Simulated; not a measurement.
Results of a calculation; reference values are marked as such.
Q: Neutral copernicium, 112 electrons, occupied as [Rn] 5f14 6d10 7s2 (a chosen configuration; the ground configuration is not known). Level of theory: Dirac Kohn-Sham, PBEsol, spin-unpolarised, spherical densities, finite nucleus; Fermi nuclear charge, rms radius 6.07 fm (estimated from 0.836 A^(1/3) + 0.57 fm) (a radial shooting solver on a logarithmic mesh with Libxc functionals). Some entries of the table are withheld. Estimate them.

orbital  occ.  eigenvalue (eV)  r(max) (bohr)  <1/r> (bohr^-1)
1s1/2       2        -191276.6       0.005283            185.8
2s1/2       2        -38851.22        0.03465            49.79
2p1/2       2        -37894.04        0.02256            50.56
2p3/2       4        -27059.22        0.03458            28.75
3s1/2       2        -10398.48        0.09981            17.43
3p1/2       2        -9919.113        0.09066            17.52
3p3/2       4        -7301.330         0.1139            11.71
3d3/2       4        -6537.670            (1)            11.62
3d5/2       6        -6090.083            (2)            10.75
4s1/2       2        -2961.467         0.2212            7.408
4p1/2       2        -2724.916         0.2152            7.347
4p3/2       4        -1979.716         0.2578            5.374
4d3/2       4        -1608.753         0.2438            5.207
4d5/2       6        -1488.345         0.2548            4.899
4f5/2       6        -1001.356         0.2082              (3)
4f7/2       8        -965.9534         0.2128              (4)
5s1/2       2        -762.4840         0.4406              (5)
5p1/2       2              (6)         0.4443            3.323
5p3/2       4              (7)         0.5245            2.557
5d3/2       4        -287.8842         0.5421            2.354
5d5/2       6        -257.6925         0.5648            2.226
6s1/2       2        -134.5238         0.8749            1.514
6p1/2       2         -96.4130         0.9182            1.402
5f5/2       6         -75.0717         0.6083            1.851
5f7/2       8         -68.7526         0.6208            1.802
6p3/2       4         -52.5153          1.114            1.068
6d3/2       4         -10.1973          1.346           0.7853
7s1/2       2          -9.3712          2.077           0.5237
6d5/2       6          -7.0129          1.436           0.7159

A: 
(1) 3d3/2 r(max) (bohr): 0.08610
(2) 3d5/2 r(max) (bohr): 0.09179
(3) 4f5/2 <1/r> (bohr^-1): 4.686
(4) 4f7/2 <1/r> (bohr^-1): 4.571
(5) 5s1/2 <1/r> (bohr^-1): 3.421
(6) 5p1/2 eigenvalue (eV): -656.4063
(7) 5p3/2 eigenvalue (eV): -443.0824

Run time: the run behind this took 0.26 s (wall time) on one thread (processor not recorded).
